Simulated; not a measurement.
A structure relaxed at PBE0-D4/def2-SVP, charge 0, singlet:

Cartesian coordinates in Å:
```
Al -1.1510 -0.5983 0.6213
Cl -1.0392 -1.2641 2.6033
Cl -2.9360 -0.8038 -0.4538
N -0.3865 1.1765 0.4168
C -0.7577 2.2831 0.7943
S -1.2265 3.6797 1.2701
Al 1.1623 0.5956 -0.6031
Cl 2.9305 0.7849 0.5023
Cl 1.0870 1.2726 -2.5830
N 0.3866 -1.1764 -0.4169
C 0.7415 -2.2791 -0.8207
S 1.1890 -3.6707 -1.3305
```

**Question.** Give its formula, name or SMILES and point group.

**Answer.** (Cl2Al-mu-NCS)2 (Al2C2S2N2Cl4). Point group D2h (tolerance 0.1 Å).

**Question.** Summarise the bond lengths by kind (pairs closer than 1.2 times the sum of covalent radii, bridged metal pairs left out).

**Answer.** 4 × Al–Cl 2.09 Å; 4 × Al–N 1.94 Å; 2 × C–N 1.23 Å; 2 × C–S 1.55 Å.

Timing: the PBE0-D4/def2-SVP relaxation behind this (12 atoms in its input) took 26 s of wall time on 4 threads of Arm Neoverse V2. The host was shared with other jobs. The program was a development build.
